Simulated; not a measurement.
A set of 12 reactions (ligand exchange), with CCSD(T)/CBS values in kJ/mol:

| reaction | ΔE |
| --- | --- |
| `CC=C=C[SiH3]` + `CC(N)N` → `CC(N)N[SiH3]` + `C=C=CC` | -33.0 |
| `[OH][InH][S][SiH2]F` + `N=C(F)S` → `N=C(F)S[SiH2]F` + `[OH][InH][SH]` | 18.6 |
| `CC=C=C[SiH3]` + `OCS` → `OCS[SiH3]` + `C=C=CC` | -49.9 |
| `BSC(=C)CF` + `[OH][AlH][CH2]S` → `B[O][AlH][CH2]S` + `C=C(S)CF` | -85.4 |
| `CCB(N)Br` + HCl → `NB(Cl)Br` + `CC` | -72.6 |
| `BN([SiH2][SiH3])[SiH2]Cl` + `SS` → `[SiH3][SiH2]SS` + `BN[SiH2]Cl` | -18.9 |
| `N[Si](O)(O)S` + H₂Te → `O[Si](O)(S)[TeH]` + NH₃ | 10.6 |
| `C[SiH2][SiH2]CF` + H–F → `C[SiH2][SiH2]F` + `CF` | -139.7 |
| `[OH][InH][S][SiH2]F` + `[AlH2][SH]` → `F[SiH2][S][AlH2]` + `[OH][InH][SH]` | 5.7 |
| `C[SiH2][GeH2][Cl]` + `C=CS` → `C=CS[SiH2]C` + `[Cl][GeH3]` | -39.1 |
| `FC([SiH3])I` + `C=C(C)O` → `C=C(C)O[SiH3]` + `FCI` | -85.7 |
| `N[Si]([SiH3])(Cl)Cl` + `O[SiH3]` → `N[Si]([SiH3])(Cl)O[SiH3]` + HCl | -23.8 |

Calculated with an electronic-structure code (gas phase, PBE0-D4/def2-TZVP geometries, no zero-point term in ΔE). CCSD(T)/CBS adds triple-zeta CCSD(T) − MP2 to the extrapolated MP2 energy (def2 sets, frozen cores). This one scheme is used for every species. DFT in def2-TZVPP. B3LYP here is the variant with VWN-RPA as its local correlation; programs differ in this. Elements past krypton have def2 core potentials. For Br, Ge, I, In, Te outer-core shells are correlated without core-valence functions, which leaves a few kJ/mol of doubt a bond. Scalar relativity is left out up to krypton. One conformer a species, not always the lowest. Close contacts that the SMILES don't draw, and that count in the energies: F···In 2.62 Å in `[OH][InH][S][SiH2]F`.

Give the mean, mean absolute and largest difference (level minus CCSD(T)/CBS, kJ/mol) for: PBE-D4, r2SCAN-D4, PBE0-D4, B3LYP-D4, ωB97X-V, ωB97M-V, B2PLYP, r2SCAN, PBE0, HF/def2-TZVPP, SCS-MP2/def2-TZVPP, CCSD(T)/def2-TZVPP, MP2/def2-QZVPP, SCS-MP2/def2-QZVPP. (Estimate.)

The program gave:
```tsv
level	mean	mean absolute	largest
PBE-D4	2.3	9.1	20.5
r2SCAN-D4	-0.3	4.1	10.0
PBE0-D4	1.4	5.9	15.4
B3LYP-D4	-3.9	5.2	-22.2
ωB97X-V	-0.4	2.2	6.8
ωB97M-V	0.2	2.1	7.3
B2PLYP	-3.6	5.5	-13.5
r2SCAN	-0.6	4.8	9.7
PBE0	0.7	6.4	13.4
HF/def2-TZVPP	-11.4	16.5	-71.5
SCS-MP2/def2-TZVPP	-2.2	4.4	-8.3
CCSD(T)/def2-TZVPP	-0.1	2.6	8.6
MP2/def2-QZVPP	0.1	3.9	19.6
SCS-MP2/def2-QZVPP	-2.3	3.4	-9.1
```

The largest T1 diagnostic in the set is 0.016, for `[OH][InH][SH]` (customary mark 0.02).

CCSD(T)/CBS is a level of theory with its own doubt, and the functionals carry their triple-zeta basis error, so these figures describe this set and don't rank the functionals.

Wall times of runs on species here (2 to 15 atoms): PBE-D4/def2-TZVPP single point (43 runs), 0.2 to 4.9 s each on 2 to 4 threads, plus one NVIDIA H100 GPU for 2 of the runs; B97M-V/def2-TZVPP single point (37 runs), 0.45 to 14 s each on 2 to 4 threads; CCSD(T)/def2-QZVPP single point (10 runs), 0.75 s to 5.6 min each on 2 to 4 threads, plus one NVIDIA H100 GPU for one of the runs; PBE0-D4/def2-TZVP vibrational analysis (37 runs), 1.2 s to 4 min each on 2 to 4 threads. They ran on various AMD EPYC, Arm Neoverse and Intel Xeon processors (where recorded). Some hosts and some GPUs were shared, so the times are rough. The program was a development build.
